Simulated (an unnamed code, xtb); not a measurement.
Molecule: C2H7Al (charge 0, singlet). SMILES: [CH3][AlH][CH3]

Atoms: C1, Al2, C3, H4, H5, H6, H7, H8, H9, H10. Bonds: C1-Al2, C1-H4, C1-H5, C1-H6, Al2-C3, Al2-H7, C3-H8, C3-H9, C3-H10.

Optimised bond lengths (Å) and angles (degrees) at several levels: GFN-FF with xtb; GFN1-xTB with xtb; SVWN5/def2-TZVP with the unnamed code; PBE/def2-TZVP with the unnamed code; B3LYP-D3(BJ)/def2-TZVP with the unnamed code; PBE0/def2-TZVP with the unnamed code; MP2/def2-TZVP with the unnamed code.

```json
[
 {"coordinate": "C1-Al2", "GFN-FF": "1.950", "GFN1-xTB": "1.987", "SVWN5/def2-TZVP": "1.939", "PBE/def2-TZVP": "1.966", "B3LYP-D3(BJ)/def2-TZVP": "1.958", "PBE0/def2-TZVP": "1.955", "MP2/def2-TZVP": "?"},
 {"coordinate": "C1-H4", "GFN-FF": "1.088", "GFN1-xTB": "1.099", "SVWN5/def2-TZVP": "1.105", "PBE/def2-TZVP": "1.104", "B3LYP-D3(BJ)/def2-TZVP": "1.096", "PBE0/def2-TZVP": "1.097", "MP2/def2-TZVP": "1.096"},
 {"coordinate": "C1-H5", "GFN-FF": "1.088", "GFN1-xTB": "1.098", "SVWN5/def2-TZVP": "1.101", "PBE/def2-TZVP": "1.100", "B3LYP-D3(BJ)/def2-TZVP": "1.094", "PBE0/def2-TZVP": "1.093", "MP2/def2-TZVP": "?"},
 {"coordinate": "C1-H6", "GFN-FF": "1.088", "GFN1-xTB": "1.097", "SVWN5/def2-TZVP": "1.103", "PBE/def2-TZVP": "1.102", "B3LYP-D3(BJ)/def2-TZVP": "1.092", "PBE0/def2-TZVP": "1.095", "MP2/def2-TZVP": "?"},
 {"coordinate": "Al2-C3", "GFN-FF": "1.950", "GFN1-xTB": "1.987", "SVWN5/def2-TZVP": "1.939", "PBE/def2-TZVP": "1.966", "B3LYP-D3(BJ)/def2-TZVP": "1.958", "PBE0/def2-TZVP": "1.955", "MP2/def2-TZVP": "?"},
 {"coordinate": "Al2-H7", "GFN-FF": "1.598", "GFN1-xTB": "1.582", "SVWN5/def2-TZVP": "1.603", "PBE/def2-TZVP": "1.605", "B3LYP-D3(BJ)/def2-TZVP": "1.588", "PBE0/def2-TZVP": "1.595", "MP2/def2-TZVP": "?"},
 {"coordinate": "C3-H8", "GFN-FF": "1.088", "GFN1-xTB": "1.098", "SVWN5/def2-TZVP": "1.103", "PBE/def2-TZVP": "1.102", "B3LYP-D3(BJ)/def2-TZVP": "1.093", "PBE0/def2-TZVP": "1.095", "MP2/def2-TZVP": "?"},
 {"coordinate": "C3-H10", "GFN-FF": "1.088", "GFN1-xTB": "1.099", "SVWN5/def2-TZVP": "1.105", "PBE/def2-TZVP": "1.103", "B3LYP-D3(BJ)/def2-TZVP": "1.097", "PBE0/def2-TZVP": "1.096", "MP2/def2-TZVP": "1.096"},
 {"coordinate": "Al2-C1-H4", "GFN-FF": "110.4", "GFN1-xTB": "111.0", "SVWN5/def2-TZVP": "109.7", "PBE/def2-TZVP": "110.2", "B3LYP-D3(BJ)/def2-TZVP": "109.9", "PBE0/def2-TZVP": "110.1", "MP2/def2-TZVP": "110.1"},
 {"coordinate": "Al2-C1-H5", "GFN-FF": "110.3", "GFN1-xTB": "112.6", "SVWN5/def2-TZVP": "113.4", "PBE/def2-TZVP": "113.6", "B3LYP-D3(BJ)/def2-TZVP": "111.9", "PBE0/def2-TZVP": "113.5", "MP2/def2-TZVP": "113.4"},
 {"coordinate": "Al2-C1-H6", "GFN-FF": "111.1", "GFN1-xTB": "113.4", "SVWN5/def2-TZVP": "111.8", "PBE/def2-TZVP": "111.3", "B3LYP-D3(BJ)/def2-TZVP": "113.1", "PBE0/def2-TZVP": "111.4", "MP2/def2-TZVP": "?"},
 {"coordinate": "H4-C1-H5", "GFN-FF": "108.3", "GFN1-xTB": "106.5", "SVWN5/def2-TZVP": "107.2", "PBE/def2-TZVP": "107.4", "B3LYP-D3(BJ)/def2-TZVP": "106.2", "PBE0/def2-TZVP": "107.4", "MP2/def2-TZVP": "?"},
 {"coordinate": "H4-C1-H6", "GFN-FF": "108.4", "GFN1-xTB": "106.1", "SVWN5/def2-TZVP": "105.9", "PBE/def2-TZVP": "105.9", "B3LYP-D3(BJ)/def2-TZVP": "107.0", "PBE0/def2-TZVP": "106.0", "MP2/def2-TZVP": "106.0"}
]
```

Question: Fill in the missing entries.

Answer: 
- C1-Al2, MP2/def2-TZVP: 1.960
- C1-H5, MP2/def2-TZVP: 1.092
- C1-H6, MP2/def2-TZVP: 1.094
- Al2-C3, MP2/def2-TZVP: 1.960
- Al2-H7, MP2/def2-TZVP: 1.587
- C3-H8, MP2/def2-TZVP: 1.094
- Al2-C1-H6, MP2/def2-TZVP: 111.6
- H4-C1-H5, MP2/def2-TZVP: 107.3
